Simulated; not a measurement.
A set of 12 reactions (carbene extrusion), with CCSD(T)/CBS values in kJ/mol:

| reaction | ΔE |
| --- | --- |
| `C=CCC[SiH3]` → `C=CC[SiH3]` + `[CH2]` (triplet) | 430.4 |
| `CB(Cl)Cl` → `ClBCl` + `[CH2]` (triplet) | 489.5 |
| `C[O][In]([NH2])[NH2]` → `[CH2]` (triplet) + `[NH2][In]([NH2])[OH]` | 372.1 |
| `C=C=C([SiH3])CCl` → `C=C=C([SiH3])Cl` + `[CH2]` (triplet) | 446.7 |
| `N#COCF` → `[CH]F` + `N#CO` | 346.6 |
| `FCC(F)I` → `FC(F)I` + `[CH2]` (triplet) | 426.3 |
| `CNB(F)[SiH2]Cl` → `[CH2]` (triplet) + `NB(F)[SiH2]Cl` | 406.7 |
| `CBCOC` → `CBOC` + `[CH2]` (triplet) | 250.4 |
| `CC=C=O` → `C=C=O` + `[CH2]` (triplet) | 431.3 |
| `C[N]=[V]([NH2])([OH])[OH]` → `[CH2]` (triplet) + `[NH]=[V]([NH2])([OH])[OH]` | 436.2 |
| `O[SiH2]C(F)F` → `F[C]F` + `O[SiH3]` | 246.2 |
| `FC[SiH]([SiH3])Cl` → `[CH2]` (triplet) + `F[SiH]([SiH3])Cl` | 228.9 |

Program: an electronic-structure code. Geometries: PBE0-D4/def2-TZVP. ΔE: electronic, gas phase. CBS: MP2 limit from def2 TZ/QZ plus the TZ coupled-cluster correction, frozen cores. Small cases extrapolate CCSD(T) itself. Functionals use def2-TZVPP. B3LYP here is the variant with VWN-RPA as its local correlation; programs differ in this. Triplets are unrestricted, without spin–orbit coupling. Elements past krypton have def2 core potentials. For I, In, V outer-core shells are correlated without core-valence functions, which leaves a few kJ/mol of doubt a bond. Scalar relativity is left out up to krypton. Each species was taken in one conformer, which may not be the lowest.

Task: Give the mean, mean absolute and largest difference (level minus CCSD(T)/CBS, kJ/mol) for: PBE-D4, PBE0-D4, B3LYP-D4, ωB97X-V, PBE0, HF/def2-TZVPP, MP2/def2-TZVPP, CCSD/def2-TZVPP, CCSD(T)/def2-TZVPP, HF/def2-QZVPP, MP2/def2-QZVPP, SCS-MP2/def2-QZVPP, HF/CBS(def2), CCSD/CBS(def2). (Best estimate.)

Result: The calculation gave: 
| level | mean | mean absolute | largest |
| --- | --- | --- | --- |
| PBE-D4 | 8.9 | 9.5 | 24.4 |
| PBE0-D4 | 2.6 | 6.4 | 22.2 |
| B3LYP-D4 | -4.6 | 5.4 | -12.4 |
| ωB97X-V | 11.0 | 11.0 | 20.2 |
| PBE0 | -2.9 | 8.5 | 18.1 |
| HF/def2-TZVPP | -127.6 | 127.6 | -150.2 |
| MP2/def2-TZVPP | 3.8 | 5.5 | 20.6 |
| CCSD/def2-TZVPP | -19.6 | 19.6 | -23.8 |
| CCSD(T)/def2-TZVPP | -10.3 | 10.3 | -13.4 |
| HF/def2-QZVPP | -127.9 | 127.9 | -150.3 |
| MP2/def2-QZVPP | 9.5 | 9.6 | 23.6 |
| SCS-MP2/def2-QZVPP | 9.6 | 9.6 | 23.8 |
| HF/CBS(def2) | -128.0 | 128.0 | -150.4 |
| CCSD/CBS(def2) | -9.4 | 9.5 | -12.4 |

The largest T1 diagnostic in the set is 0.030, for `[NH]=[V]([NH2])([OH])[OH]` (customary mark 0.02).

CCSD(T)/CBS is a level of theory with its own doubt, and the functionals carry their triple-zeta basis error, so these figures describe this set and don't rank the functionals.

Wall-clock times of runs on species here (3 to 15 atoms): PBE-D4/def2-TZVPP single point (27 runs), 0.5 to 10 s each on 2 to 4 threads, plus one NVIDIA H100 GPU for 3 of the runs; wB97X-V/def2-TZVPP single point (27 runs), 0.96 to 25 s each on 2 to 4 threads, plus one NVIDIA H100 GPU for 3 of the runs; CCSD(T)/def2-QZVPP single point (7 runs), 5 to 61 s each on 2 threads, plus one NVIDIA H100 GPU for 4 of the runs; PBE0-D4/def2-TZVP vibrational analysis (17 runs), 1.9 s to 7.2 min each on 2 to 4 threads. They ran on various AMD EPYC and Arm Neoverse processors (where recorded). Some hosts and some GPUs were shared, so the times are rough. The program was a development build.
